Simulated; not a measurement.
Reaction (redistribution): `C[N](C)[In]([Cl])[N](C)C` + `CN(C)[Si]O` → `C[N](C)[In]([OH])[Cl]` + `CN(C)[Si]N(C)C`

Calculated with an electronic-structure code (gas phase, PBE0-D4/def2-TZVP geometries, no zero-point term in ΔE). CCSD(T)/CBS is the MP2 limit (def2-TZVPP, def2-QZVPP) plus CCSD(T) − MP2 in def2-TZVPP, frozen cores. Functionals use def2-TZVPP. B3LYP here is the variant with VWN-RPA as its local correlation; programs differ in this. Elements past krypton have def2 core potentials. For In outer-core shells are correlated without core-valence functions, which leaves a few kJ/mol of doubt a bond. One conformer a species, not always the lowest.

| level | ΔE (kJ/mol) | difference from CCSD(T)/CBS |
| --- | --- | --- |
| PBE-D4 | 15.9 | -7.4 |
| r2SCAN-D4 | 16.6 | -6.7 |
| PBE0-D4 | 18.1 | -5.2 |
| B3LYP-D4 | 20.1 | -3.2 |
| ωB97X-V | 20.2 | -3.1 |
| ωB97M-V | 21.4 | -1.9 |
| B2PLYP | 21.9 | -1.4 |
| PBE | 17.6 | -5.7 |
| r2SCAN | 17.1 | -6.2 |
| PBE0 | 19.5 | -3.8 |
| B3LYP | 22.7 | -0.6 |
| HF/def2-TZVPP | 25.5 | 2.2 |
| MP2/def2-TZVPP | 22.2 | -1.1 |
| SCS-MP2/def2-TZVPP | 21.8 | -1.5 |
| CCSD/def2-TZVPP | 23.9 | 0.6 |
| CCSD(T)/def2-TZVPP | 22.3 | -1.0 |
| HF/def2-QZVPP | 25.7 | 2.4 |
| MP2/def2-QZVPP | 22.8 | -0.5 |
| SCS-MP2/def2-QZVPP | 22.2 | -1.1 |
| HF/CBS(def2) | 25.8 | 2.5 |
| MP2/CBS(def2) | 23.2 | -0.1 |
| CCSD/CBS(def2) | 24.9 | 1.6 |
| CCSD(T)/CBS | 23.3 | 0 |

Largest T1 diagnostic among the species: 0.015.

In def2-TZVPP, CCSD(T) changes the Hartree–Fock value by −3.2 kJ/mol (the triples alone add −1.6 kJ/mol) and MP2 changes it by −3.3 kJ/mol.

CCSD(T)/CBS has its own doubt, a few kJ/mol and more with outer-core shells, so smaller differences from it don't rank the levels.

Wall times of runs on species here (12 to 20 atoms): PBE-D4/def2-TZVPP single point (4 runs), 1.4 to 17 s each on 2 to 4 threads, plus one NVIDIA H100 GPU for 3 of the runs; PBE0-D4/def2-TZVP vibrational analysis, 86 s on 4 threads. They ran on AMD EPYC 7R13 or Intel Xeon 6975P-C. The hosts and some GPUs were shared, and the program was a development build.
